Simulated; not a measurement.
All-electron atom: Xe II in [Kr] 4d10 5s2 5p4.5 6p0.5 (fractional occupations, a model configuration). Method: non-relativistic Kohn-Sham, exchange-only r2SCAN, spin-polarised, spherical densities, point nucleus; open shells are filled with parallel spins first (spin-orbit coupling, left out, can overturn this in heavy ions); meta-GGA in the generalised Kohn-Sham scheme; relativity is left out, which matters for an element this heavy; computed with a radial shooting solver on a logarithmic mesh with Libxc functionals.

Normalised radial functions P(r) = r R(r), r in bohr:

r           6p up
0.002816   0.0005
0.003879   0.0010
0.005299   0.0018
0.007297   0.0033
0.01005    0.0057
0.01384    0.0098
0.01891    0.0159
0.02604    0.0246
0.03585    0.0351
0.04898    0.0440
0.06746    0.0451
0.0929     0.0288
0.1279    -0.0085
0.1748    -0.0518
0.2407    -0.0668
0.3315    -0.0196
0.4528     0.0647
0.6236     0.1040
0.8588     0.0284
1.183     -0.1118
1.616     -0.1869
2.225     -0.1065
3.064      0.1018
4.186      0.3371
5.765      0.4582
7.939      0.3610
10.93      0.1531
14.94      0.0319
20.57      0.0026

6p up: eigenvalue -4.143 eV, 4 radial nodes at r = 0.120, 0.358, 0.919, 2.65 bohr, <r> = 6.54 bohr, 90 % of the charge inside 9.29 bohr.

Timing: the calculation behind this took 0.25 s of wall time on one thread of Arm Neoverse N1. The host was shared, so the time is rough.
